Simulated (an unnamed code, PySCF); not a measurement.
Cl4Ga2H4N2, neutral, multiplicity 1. Atoms are numbered in the order given.

```xyz
12

Ga     0.0000     0.0000     1.4487
Ga     0.0000     0.0000    -1.4487
N      1.3794     0.0000     0.0000
H      1.9841     0.8248     0.0000
H      1.9841    -0.8248     0.0000
Cl     0.0000    -1.8908     2.5003
Cl     0.0000     1.8908     2.5003
N     -1.3794     0.0000     0.0000
H     -1.9841     0.8248     0.0000
H     -1.9841    -0.8248     0.0000
Cl     0.0000    -1.8908    -2.5003
Cl     0.0000     1.8908    -2.5003
```
Charge 0, spin multiplicity 1.

Geometry optimised at B3LYP-D3(BJ)/def2-SVP. The isomer is the one that the SMILES or the coordinates give; other isomers of the formula were not compared. One conformer was computed; it need not be the lowest.

Vertical ionisation energy (IE) and electron affinity (EA) in eV. Rows of orbital energies are one-electron estimates. Where ΔSCF, EOM or ADC give a negative EA the extra electron is unbound and the value depends on the basis.

| level | IE | EA |
|---|---|---|
| −ε(HOMO), −ε(LUMO), CAM-B3LYP/def2-SVP (PySCF) | … | … |
| −ε(HOMO), −ε(LUMO), PBE/def2-SVP (PySCF) | 7.35 | 1.73 |
| ΔSCF, PBE0/def2-SVPD (unnamed code), final states of multiplicity 2 and 2 | 10.67 | 0.21 |
| ΔSCF, PBE/def2-SVPD (unnamed code), final states of multiplicity 2 and 2 | 9.89 | 0.50 |

**Question.** Complete the blanks. (The exact figures need the calculation; the answer reports its results.)

**Answer.** 
- −ε(HOMO), −ε(LUMO), CAM-B3LYP/def2-SVP (PySCF), IE: 10.11
- −ε(HOMO), −ε(LUMO), CAM-B3LYP/def2-SVP (PySCF), EA: -0.24

**Question.** What vertical singlet–triplet gap does ΔSCF give with PBE0/def2-SVPD (unnamed code) and with PBE/def2-SVPD (unnamed code)? (An estimate is asked for; the answer gives what the named calculation found.)

**Answer.** 6.47 and 5.40 eV (triplet above singlet where positive).
